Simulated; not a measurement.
C3H10BN, SMILES `BNC(C)C`. Total charge 0; spin multiplicity 1.

```csv
atom,x (Å),y (Å),z (Å)
B1,0.979,0.659,1.962
N2,0.236,-0.090,1.068
C3,0.028,0.174,-0.345
C4,0.578,-0.964,-1.192
C5,-1.443,0.426,-0.637
H6,1.533,1.648,1.571
H7,1.046,0.300,3.103
H8,-0.235,-0.923,1.391
H9,0.593,1.084,-0.566
H10,0.451,-0.754,-2.256
H11,1.640,-1.118,-0.992
H12,0.051,-1.898,-0.972
H13,-1.818,1.260,-0.043
H14,-1.597,0.654,-1.694
H15,-2.041,-0.459,-0.397
```

Task: What are the harmonic wavenumbers in cm⁻¹ at PBE0-D4/def2-TZVP (finite differences of forces, unscaled)? (Estimate.)

Result: Computed: 78, 228, 249, 304, 312, 356, 502, 535, 799, 805, 928, 932, 953, 974, 995, 1159, 1160, 1187, 1221, 1325, 1352, 1372, 1393, 1410, 1475, 1478, 1486, 1498, 1537, 2565, 2647, 3040, 3043, 3070, 3112, 3121, 3136, 3138, 3588.

Task: Is this a minimum?

Result: Yes, all 39 modes are real.

Task: Give the ideal-gas thermochemistry at 298.15 K and 1 bar (rigid rotor, harmonic oscillator; point group Cs, symmetry number 1).

Result: Zero-point energy 349.7 kJ/mol; H(298) − E = 369.8 kJ/mol; entropy 328.6 J/(mol·K), of which translation 162.0, rotation 108.1, vibration 58.6; G(298) − E = 271.8 kJ/mol. Modes under 100 cm⁻¹ are hindered rotations or soft bends, so the harmonic entropy is rough.

Wall-clock times of runs on this molecule (15 atoms): PBE0-D4/def2-TZVP relaxation, 14 s; PBE0-D4/def2-TZVP vibrational analysis, 2.9 min. They ran on 4 threads of Arm Neoverse V2. The hosts were shared with other jobs. The program was a development build.
